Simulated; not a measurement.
Initial-state core-level shifts of neutral actinium when its valence configuration changes from [Rn] 6d1 7s2. Calculated with a radial shooting solver on a logarithmic mesh with Libxc functionals: scalar-relativistic Kohn-Sham, LDA (Slater exchange, Perdew-Wang correlation), spin-polarised, spherical densities, finite nucleus; open shells are filled with parallel spins first (spin-orbit coupling, left out, can overturn this in heavy ions); Fermi nuclear charge, rms radius 5.6697 fm. Shifts are changes of the shell-averaged eigenvalues in eV (positive: less bound); the change of the density at the nucleus, which sets a Mossbauer isomer shift, is in e/bohr^3, on a base of 5.286e+06.

[
 {"valence": "6d2 7s1", "2p": "+0.986", "3d": "+0.984", "4s": "+0.975", "5s": "+0.974", "density at nucleus": "-115.9"},
 {"valence": "7s2 7p1", "2p": "-2.423", "3d": "-2.423", "4s": "-2.411", "5s": "-2.400", "density at nucleus": "+40.6"},
 {"valence": "5f1 6d1 7s1", "2p": "+1.114", "3d": "+1.252", "4s": "+1.244", "5s": "+1.242", "density at nucleus": "-137.3"},
 {"valence": "5f0.5 6d2.5", "2p": "+0.643", "3d": "+0.677", "4s": "+0.661", "5s": "+0.662", "density at nucleus": "-232.9"},
 {"valence": "6d1 7s1 7p1", "2p": "-1.185", "3d": "-1.189", "4s": "-1.190", "5s": "-1.187", "density at nucleus": "-99.2"},
 {"valence": "6d0.5 7s2 7p0.5", "2p": "-1.195", "3d": "-1.195", "4s": "-1.190", "5s": "-1.186", "density at nucleus": "+19.5"}
]

Time and hardware: 7 timed runs behind this needed 0.24 to 3 s of wall time each (median 0.3 s), on one thread (processor not recorded).
